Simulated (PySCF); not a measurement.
FH3LiN, SMILES [NH3]->[Li][F] (connectivity only; charge and spin as stated), neutral, multiplicity 1. Heavy atoms are numbered as in [NH3:1]->[Li:5][F:6]. Hydrogens are named by the atom that carries them.

Geometry optimised at B3LYP-D3(BJ)/def2-TZVP.

Computed with B3LYP/def2-TZVPD run with PySCF.

ESP charges are fitted to the potential on shells at 1.4 to 2.0 van der Waals radii. Atomic charges (e), one atom of each kind:

```tsv
atom	meta-Löwdin	IAO	ESP fit
N1 (NH3)	[?]	-0.76	-0.63
H on N1	[?]	0.28	0.26
Li5	[?]	0.86	0.63
F6	[?]	-0.93	-0.78
```

Q: Complete the blanks. (Estimate from the structure and the level; the computed values follow.)

A: 
- N1 (NH3), meta-Löwdin: -0.64
- H on N1, meta-Löwdin: 0.24
- Li5, meta-Löwdin: 0.82
- F6, meta-Löwdin: -0.90
